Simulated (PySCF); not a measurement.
Predicted microwave data (PBE0-D3(BJ)/def2-SVP geometry optimisation, gas phase in PySCF) for one isomer of C4H12GeO:

| Item | Value |
| --- | --- |
| Rotational constants | A = 4314, B = 1203, C = 1203 MHz |
| Dipole components | \|μa\| = 0.16 D, \|μb\| = 0.33 D, \|μc\| = 1.08 D |
| Inertial defect | -116.91 u·Å² |
| κ | -1.00 |

**Question.** Which structure is it? (One computed conformer of each.)
A. `[CH3:1][CH2:2][C@@H:3]([CH3:4])[O:5][GeH3:6]` with C1–C2–C3–C4 178°, C2–C3–O5–Ge6 157°
B. `[CH3][GeH2][O]C(C)C` (GeH2Me(OiPr))
C. `[H][Ge]([H])([H])[O]C(C)(C)C` (Ge(OtBu)H3)

**Answer.** C. It is [H][Ge]([H])([H])[O]C(C)(C)C, point group C1. The candidates at the same level (rigid rotor, commonest isotopes):

```json
{"SMILES": "[H][Ge]([H])([H])[O]C(C)(C)C", "A (MHz)": "4314", "B (MHz)": "1203", "C (MHz)": "1203", "μa (D)": "0.16", "μb (D)": "0.33", "μc (D)": "1.08", "Δ (u·Å²)": "-116.91", "point group": "C1", "rotor": "–"}
{"SMILES": "[H][Ge]([H])([CH3])[O]C(C)C", "A (MHz)": "5097", "B (MHz)": "1179", "C (MHz)": "1028", "μa (D)": "0.57", "μb (D)": "0.35", "μc (D)": "0.47", "Δ (u·Å²)": "-36.25", "point group": "C1", "rotor": "near-prolate asymmetric top"}
{"SMILES": "CC[C@@H](C)[O][GeH3]", "A (MHz)": "3805", "B (MHz)": "1162", "C (MHz)": "940.3", "μa (D)": "0.36", "μb (D)": "0.54", "μc (D)": "0.85", "Δ (u·Å²)": "-30.21", "point group": "C1", "rotor": "asymmetric top"}
```

`[H][Ge]([H])([CH3])[O]C(C)C` has A 18 % too high; `CC[C@@H](C)[O][GeH3]` has C 22 % too low. No structure here is proved a minimum.

Cost: 3 timed runs behind this (PBE0-D3(BJ)/def2-SVP geometry optimisation; inputs of 18 atoms) took 3.7 to 4.3 min of wall time each, on one thread of AMD EPYC or Arm Neoverse V1 (where recorded). Some hosts were shared, so the times are rough.
